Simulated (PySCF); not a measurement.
Spinor energies of Cm⁵⁶⁺ (curium, charge +56)

Start: [Kr] 4d4; 4d3/2 filled at m_j = -3/2, -1/2, +1/2, +3/2. Calculated with PySCF 2.14 in an uncontracted even-tempered set (16 s from 9.2 bohr⁻², ratio 2.8; 14 p from 12 bohr⁻², ratio 2.8; 9 d from 12 bohr⁻², ratio 2.8; 3 f from 46 bohr⁻², ratio 3): generalised Hartree-Fock with the X2C-1e Hamiltonian and a Gaussian nucleus; one run each with spin-orbit coupling (SO) switched off, then screened by Boettger's factors.

| spinor shell | electrons | ε, spin-free (eV) | ε, screened SO (eV) | weight of nominal j (screened SO) | rms radius, screened SO (bohr) |
| --- | --- | --- | --- | --- | --- |
| 1s1/2 | 2 | -132174.4 | -132062.3 | 1.000 | 0.0143 |
| 2s1/2 | 2 | -27804.7 | -27764.6 | 1.000 | 0.0579 |
| 2p1/2 | 2 | -23379.3 | -26905.5 | 1.000 | 0.0483 |
| 2p3/2 | 4 | -23379.3 | -22156.3 | 1.000 | 0.0584 |
| 3s1/2 | 2 | -9400.7 | -9384.6 | 1.000 | 0.147 |
| 3p1/2 | 2 | -8155.8 | -9001.1 | 1.000 | 0.139 |
| 3p3/2 | 4 | -8155.8 | -7847.3 | 1.000 | 0.158 |
| 3d3/2 | 4 | -7139.6 | -7274.5 | 1.000 | 0.136 |
| 3d5/2 | 6 | -7139.6 | -7034.7 | 1.000 | 0.141 |
| 4s1/2 | 2 | -4312.2 | -4305.7 | 1.000 | 0.306 |
| 4p1/2 | 2 | -3859.8 | -4151.4 | 1.000 | 0.300 |
| 4p3/2 | 4 | -3859.8 | -3750.2 | 1.000 | 0.332 |
| 4d3/2 | 4 | -3482.1 | -3517.6 | 1.000 | 0.313 |

```csv
quantity,spin-free,screened SO
E (hartree),-28767.21834,-28888.18974
M_J,0,0
⟨J²⟩,4.001,0.000
⟨L²⟩,6.000,2.671
⟨S²⟩,6.000,2.671
```

Breit and QED terms are absent; they matter most for the inner s and p1/2 levels.

Densities and radii are taken from the X2C orbitals without a picture-change correction, which distorts them close to the nucleus.

Without spin-orbit coupling the j labels of p, d and f shells carry no meaning; the spin-free column gives the mean over the occupied spinors of each nl shell, and its ⟨J²⟩ belongs to a mixture of degenerate components.

Timing: of two timed runs behind this, the shorter took 6 s of wall time and the longer 13 s, on one thread of AMD EPYC 7R13. The hosts were shared with other jobs, which can slow a run. Work shared with other runs, such as the integrals, isn't counted.
